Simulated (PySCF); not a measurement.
C2H5O2 (SMILES CC(O)=[OH+]), charge +1, singlet, at a GFN2-xTB geometry. Base run: CCSD(T)/def2-SVP (PySCF).

Input for PySCF:
```python
from pyscf import gto, scf, cc

mol = gto.M(
    atom='''
C    -0.05075687    0.03312616   -0.00106988
O     0.11377432    1.30478316   -0.05777828
O    -1.23877575   -0.41055690    0.02708311
H    -1.95695509    0.25637179    0.00329567
C     1.04903561   -0.93384435    0.03298616
H     2.03083415   -0.46821058    0.00540150
H     0.96274621   -1.55815232    0.92681972
H     0.94995395   -1.63357894   -0.80169884
H     1.02375979    1.65406907   -0.07975445
''',
    basis='def2-svp',
    charge=1,
    verbose=4,
    max_memory=1800,
)

mf = scf.RHF(mol)
mf.kernel()

mycc = cc.CCSD(mf, frozen=4)
mycc.kernel()
et = mycc.ccsd_t()
print('E(CCSD(T)) = %.10f' % (mycc.e_tot + et))
```

### Question
The base was run again with changes. Order these runs by total energy, lowest first: method = cisd | method = mp2 | method = ccsd.

### Answer
method = ccsd (ΔE vs base (mEh) 18.440), method = mp2 (ΔE vs base (mEh) 49.050), method = cisd (ΔE vs base (mEh) 104.5)
